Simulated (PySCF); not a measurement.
This PySCF input asks for the NMR shieldings of SMILES [SiH]1([Se][SiH](O)O)CC1, C₂H₈O₂SeSi₂; the geometry comes from GFN2-xTB.

```python
import basis_set_exchange as bse
import numpy as np
from pyscf import gto, dft
from pyscf.prop import nmr

atoms = """
O     1.492106   -1.032600   -1.119259
Si    2.112768   -0.423437    0.238428
O     2.264409    1.173924   -0.019307
Se    0.724898   -0.810471    2.023741
Si   -1.322314   -0.203063    1.217139
C    -1.837828   -0.589195   -0.550229
C    -1.478395    0.892206   -0.307647
H     1.404802   -0.467941   -1.883404
H     3.369657   -1.069256    0.559490
H     2.468746    1.758520    0.705021
H    -2.261118   -0.144183    2.320204
H    -1.173274   -1.137829   -1.202664
H    -2.873726   -0.783416   -0.786363
H    -0.597022    1.254716   -0.818931
H    -2.298123    1.590016   -0.398132
"""
names = dict.fromkeys(["O", "Si", "Se", "C", "H"], "pcSseg-1")
basis = {el: gto.basis.parse(bse.get_basis(n, elements=[el], fmt="nwchem")) for el, n in names.items()}
mol = gto.M(atom=atoms, basis=basis, charge=0, verbose=0)
mf = dft.RKS(mol, xc="PBE0")
mf.grids.level = 2
mf.grids.alignment = dft.numint.BLKSIZE   # the property module wants whole blocks of grid points
mf.conv_tol = 1e-9
mf.kernel()

calc = nmr.RKS(mf)   # GIAO
C = mf.mo_coeff
Co = C[:, mf.mo_occ > 0]
resp = mf.gen_response(singlet=True, hermi=2)
def vind(x):   # induced exchange potential for any number of trial vectors
    d = np.einsum("pi,xij,qj->xpq", C, 2 * x.reshape(-1, C.shape[1], Co.shape[1]), Co, optimize=True)
    return np.einsum("xpq,pi,qj->xij", resp(d - d.transpose(0, 2, 1)), C, Co, optimize=True).ravel()
mo1, _ = nmr.rhf.solve_mo1(calc, with_cphf=vind)
sigma = calc.kernel(mo1)
for i, s in enumerate(sigma):   # ppm
    print("%2d %-2s %9.2f" % (i, mol.atom_pure_symbol(i), np.trace(s) / 3))
```

Task: What does it print?

Result: 
```
 0 O     284.64
 1 Si    363.07
 2 O     260.67
 3 Se   2244.66
 4 Si    443.57
 5 C     184.54
 6 C     185.86
 7 H      29.87
 8 H      26.09
 9 H      29.82
10 H      27.73
11 H      30.32
12 H      31.00
13 H      30.72
14 H      30.91
```

These numbers come from an equivalent density-fitted implementation of the same equations, which agrees with the script to about 0.01 ppm for H and up to a few tenths of a ppm for heavy atoms, so last digits may differ.

Relativistic effects, spin–orbit coupling among them, are left out; they matter for Se and for the light atoms bonded to it.

Size and cost of the density-fitted run: 197 basis functions, 76 s wall time on 1 thread of an Arm Neoverse N1, shared host; peak memory 1 GiB.
